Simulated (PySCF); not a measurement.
Calculation: PBE-D3(BJ)/def2-TZVP // PBE0-D3(BJ)/def2-TZVP (PySCF 2.14.0). Gas-phase values, no solvent. One relaxed conformer stands for a flexible species; it need not be the lowest. Excitations are Tamm–Dancoff values on a coarser integration grid. The basis has no diffuse functions, so Rydberg states are missing or too high.

Reference species (SMILES): `OC(=C)C[SiH3]` (C–C–O–H torsion 0°, O–C–C–Si torsion -69°) (neutral, multiplicity 1).

- T1 excitation (TDA) = 4.29 eV
- LUMO = -0.37 eV
- HOMO = -5.41 eV

Changed species: `O[C@@H]([SiH3])C=C` (C–C–C–Si torsion 120°, Si–C–O–H torsion -66°).

Task: What does the change do to the T1 excitation (TDA), LUMO and HOMO?

Result: the T1 excitation (TDA) goes up by 0.05 eV, to 4.34 eV; the LUMO drops by 0.61 eV, to -0.98 eV; the HOMO drops by 0.53 eV, to -5.94 eV.
